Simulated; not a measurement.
Someone meant to run the program with CCSD/STO-3G on C4H8O2 (1,4-dioxane, twist-boat ring), charge +1, doublet, geometry from GFN2-xTB (a state made from the parent by changing its charge; the spin is typed, not shown lowest).

Input for the program:
Input:
```yaml
crystal:
  periodic: [false, false, false]
  atoms:
    - {symbol: C, position_ang: [1.24838121, 0.56633122, 0.05490556]}
    - {symbol: C, position_ang: [0.95109126, -0.88057717, 0.44967831]}
    - {symbol: O, position_ang: [-0.15829135, -1.41723176, -0.19263771]}
    - {symbol: C, position_ang: [-1.10562953, -0.50305209, -0.63774859]}
    - {symbol: C, position_ang: [-1.09384294, 0.81729805, 0.13316473]}
    - {symbol: O, position_ang: [0.15829135, 1.41723176, 0.19263771]}
    - {symbol: H, position_ang: [2.07764636, 0.99644659, 0.62759449]}
    - {symbol: H, position_ang: [1.55719393, 0.55712742, -1.01008607]}
    - {symbol: H, position_ang: [1.79779810, -1.55014425, 0.26147632]}
    - {symbol: H, position_ang: [0.76493273, -0.88889739, 1.54280820]}
    - {symbol: H, position_ang: [-0.89358449, -0.26296187, -1.69937506]}
    - {symbol: H, position_ang: [-2.08246681, -0.99858341, -0.60791300]}
    - {symbol: H, position_ang: [-1.79297765, 1.55228106, -0.28115781]}
    - {symbol: H, position_ang: [-1.42854218, 0.59473184, 1.16665293]}
basis:
  gaussian:
    orbitals: STO-3G
total_charge: 1
magnetization: {spin_polarized: true, initial_magnetization: 3}
correlation: {method: ccsd}
```

Output, abridged:

```
Functional definition: HF
558 factors; integrals over basis functions are off by at most 3.3e-5 eV
mean field evaluation 1: about -8195.8523 eV, gradient 1.9e1 eV
mean field evaluation 2: about -8196.4356 eV, gradient 1.9e1 eV
mean field evaluation 4: about -8201.1955 eV, gradient 4.2e0 eV
mean field evaluation 8: about -8201.5767 eV, gradient 6.0e-4 eV
mean field evaluation 16: about -8201.5758 eV, gradient 8.7e-2 eV
mean field evaluation 32: about -8201.0041 eV, gradient 1.5e-1 eV
mean field evaluation 64: about -8201.5764 eV, gradient 5.4e-2 eV
mean field evaluation 96: about -8196.5936 eV, gradient 5.8e-1 eV
mean field evaluation 128: about -8193.7746 eV, gradient 1.7e1 eV
mean field evaluation 160: about -8197.9718 eV, gradient 2.0e-1 eV
mean field evaluation 192: about -8197.8130 eV, gradient 2.7e-3 eV
mean field -8201.57647850 eV, -301.4023763567 hartree, gradient 1.6e-6 eV, S^2 3.765157; 8 other end points of the search recorded, 0 dependent functions left out
determinant -8201.57647850 eV, -301.4023763567 hartree, with singles and doubles -8211.28461341 eV, -301.7591437341 hartree
determinant -8201.57272821 eV, -301.4022385359 hartree, with singles and doubles -8211.28987930 eV, -301.7593372521 hartree
determinant -8199.68336664 eV, -301.3328057791 hartree, with singles and doubles -8209.29936988 eV, -301.6861873800 hartree
determinant -8198.56632139 eV, -301.2917551234 hartree, with singles and doubles -8208.72358614 eV, -301.6650277180 hartree
determinant -8201.57647850 eV, -301.4023763567 hartree, with singles and doubles -8211.28618254 eV, -301.7592013985 hartree
determinant -8201.57272821 eV, -301.4022385359 hartree, with singles and doubles -8211.28980937 eV, -301.7593346823 hartree
mean field evaluation 224: about -8201.5727 eV, gradient 1.4e-5 eV
6 core orbitals not correlated
reference -8201.57272821 eV, -301.4022385359 hartree; 19, 16 occupied and 13, 16 virtual orbitals, 558 factors
second order -7.56349671 eV of doubles, -0.00000000 eV of singles
cycle   1  -9.71707083 eV  change    1.0e-5 eV  update   3.4e-6
Total energy: -8211.28979904 eV, -301.7593343025 hartree
```

Q: What went wrong, and how is it mended?

A: 3 unpaired electrons were typed, another state of the same parity. The run ends without an error, but with the wrong result: -301.75933 Eh against -302.07860 Eh for the correct input (200.3 kcal/mol). Both CCSD energies are built on HF determinants that are saddle points, kept because they give a lower CCSD energy than the lowest determinant found. The doublet run warns that its amplitudes may be one of several solutions; its lowest determinant gives -302.07718 Eh. Signs: <S^2> of the determinant is 3.76 in place of 0.76. Mend: 1.
```diff
 total_charge: 1
-magnetization: {spin_polarized: true, initial_magnetization: 3}
+magnetization: {spin_polarized: true, initial_magnetization: 1}
 correlation: {method: ccsd}
```
